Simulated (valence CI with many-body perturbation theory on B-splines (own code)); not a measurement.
**Fl¹¹⁺ in brief**

Method: valence CI with perturbative core correlation (CI+MBPT): three valence electrons over a frozen Dirac-Fock core [Rn] 5f14, radial functions for each j: 7 s, 7 p, 8 d, 6 f, 4 g, 1 h, with the one-electron correlation potential Σ1, the two-electron term Σ2, the three-electron term Σ3, Breit, model QED; selected CI, second order for the rest, scaled by the run's own slope (own B-spline code, finite nucleus).

No measured spectrum was set against this ion. As an estimate, terms of the open shell hold to 2 to 4 % of their energy, and close levels can change places. Excitations out of the core, of the other parity, are not computed and may begin above about 43.2 eV (a cautious bound); beyond it only levels of the ground parity were kept, without lifetimes. The start configuration was taken from a lighter ion of the sequence.

Levels are named by their leading jj configuration (3d3/2^4 stands for four electrons in 3d with j = 3/2), which in mixed levels can hold well under half, so a name can repeat and another be missing.

Rates and lifetimes use the calculated energies. Strong lines usually hold to 10 to 20 %, long lifetimes can be off by a factor of two.

Q: What is the ground level?

A: (6d3/2^3) J=3/2, composition 50 % 6d3 4F + 36 % 6d3 2D + 10 % 6d3 2P, g = 0.693.

Q: Among levels below 43.233 eV, which E1 lines absorb most strongly from the ground level?

A: to (6d3/2^2 7p1/2) J=3/2 at 30.55 nm, f = 0.355; to (6d3/2^2 7p1/2) J=1/2 at 29.14 nm, f = 0.130; to (6d3/2^2 7p1/2) J=5/2 at 31.65 nm, f = 0.0991.

Q: Name the longest-lived excited levels whose lifetime is computed, and their main decay.

A: (6d3/2^2 6d5/2) J=7/2 at 6.474 eV lives 45.0 ms, mostly by M1 to (6d3/2^2 6d5/2) J=5/2; (6d3/2^2 6d5/2) J=5/2 at 9.360 eV lives 2.94 ms, mostly by M1 to (6d3/2^3) J=3/2; (6d3/2^2 6d5/2) J=1/2 at 6.542 eV lives 1.74 ms, mostly by M1 to (6d3/2^3) J=3/2. The lifetime of (6d3/2^2 6d5/2) J=9/2 is too uncertain to give, and may be longer.

Q: How well does LS coupling describe the low levels?

A: Among the lowest 20 levels the leading LS term, summed over configurations, holds 58 % on average. For single configurations the figures are 58 % in LS and 95 % in jj coupling. Terms mix most in the J = 3/2 level at 5.909 eV, where the leading one holds 39 %.

Q: What is the ionisation energy?

A: 178.45 eV.

Time and hardware: the run behind this took 1.9 min on one thread of Intel Xeon at 2.3 GHz. The host was shared with other jobs.
